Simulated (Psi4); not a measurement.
I2Sn (SMILES [I][Sn][I]), singlet, geometry from GFN2-xTB (such geometries of metal compounds can be far from the true shape) (all electrons, no relativity).

Input for Psi4:
```
memory 2 GB

molecule mol {
0 1
  Sn   -0.000853   -0.003955    1.154732
  I     1.086715   -1.845360   -0.550210
  I    -1.085910    1.849092   -0.539160
}

set basis sto-3g
set reference rks
set scf_type pk

energy('m06-2x')
print_variables()
```

### Question
What does this run give for the dipole moment, number of basis functions, nuclear repulsion energy?

### Answer

```yaml
dipole_moment: 2.39 D
number_of_basis_functions: 81
nuclear_repulsion_energy: 1372.2711 Eh
```
